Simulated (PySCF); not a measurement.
# Nuclear repulsion and electron count by hand

System: H3S (SMILES [SH3+]), charge +1, singlet, at a GFN2-xTB geometry. Level: PySCF with MP2/STO-3G. Sums are taken with unrounded values, so a last digit can differ.

Coordinates (Å):

```
atom         x         y         z
----  --------  --------  --------
S1     0.10558  -0.00191   0.04614
H2    -0.31822   0.99705  -0.76566
H3    -0.35083  -0.98045  -0.77282
H4    -1.02027   0.01392   0.80030
```

Q: Work out the nuclear repulsion energy and the numbers of alpha and beta electrons.

A: In atomic units each pair adds Z_i Z_j / r_ij, with r in bohr (1 bohr = 0.529177 Å).
| pair | r (Å) | r (bohr) | Z_i Z_j | term (Eh) |
|---|---|---|---|---|
| S1-H2 | 1.3552 | 2.5609 | 16 | 6.2477 |
| S1-H3 | 1.3552 | 2.5609 | 16 | 6.2477 |
| S1-H4 | 1.3552 | 2.5609 | 16 | 6.2477 |
| H2-H3 | 1.9778 | 3.7375 | 1 | 0.2676 |
| H2-H4 | 1.9778 | 3.7375 | 1 | 0.2676 |
| H3-H4 | 1.9778 | 3.7375 | 1 | 0.2676 |
The sum is 19.5458 Eh; PySCF gives 19.5458 Eh. The atomic numbers add up to 19, so at charge +1 there are 18 electrons; multiplicity 1 means 0 unpaired, so 9 alpha and 9 beta.
